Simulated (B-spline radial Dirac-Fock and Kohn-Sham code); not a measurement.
**Photoelectron lines of Bi⁺ at 217 eV**

System: Bi⁺, [Xe] 4f14 5d10 6s2 6p2.

Model: Dirac-Hartree-Slater photoionisation with all multipoles and Dirac-Fock thresholds. Program: a radial finite-basis atomic code. The asymmetry parameter β is from the dipole term alone. Kinetic energies are from the vacuum level. Open shells are spread statistically over j, without multiplet splitting.

The last column is dσ/dΩ = σ/(4π) · [1 + β P₂(cos θ)] at θ = 90° from the polarisation vector of linearly polarised light.

```
  subshell  electrons  binding (eV)  kinetic (eV)  σ (kb)      β  dσ/dΩ (kb/sr)
N6 (4f5/2)          6         178.1         38.88     246   1.89           1.05
N7 (4f7/2)          8         172.8         44.17       ?      ?              ?
   O1 (5s)          2         184.9         32.09    62.0   0.75           3.08
O2 (5p1/2)          2         137.0         80.01     101   0.73           5.11
O3 (5p3/2)          4         112.5         104.5     215  -0.33           19.9
O4 (5d3/2)          4         43.15         173.9    64.1   0.43           4.01
O5 (5d5/2)          6         40.16         176.8    91.3  -0.11           7.66
   P1 (6s)          2         25.33         191.7    16.4   1.46          0.352
P2 (6p1/2)       0.67         16.38         200.6    3.10   0.00          0.247
P3 (6p3/2)       1.33         14.04         203.0    7.89   0.02          0.623
```

Question: What are σ and β for N7 (4f7/2)?

Answer: σ = 415 kb, the largest of all subshells and 34 % of the total, and β = 1.71, which gives dσ/dΩ = 4.87 kb/sr.

Run: 6.6 s of CPU time on 1 thread of Intel(R) Xeon(R) Platinum 8559C (shared host), peak memory 0.46 GiB.

Values without a named source are computed, but for edge energies of neutral atoms, which are taken from tables.
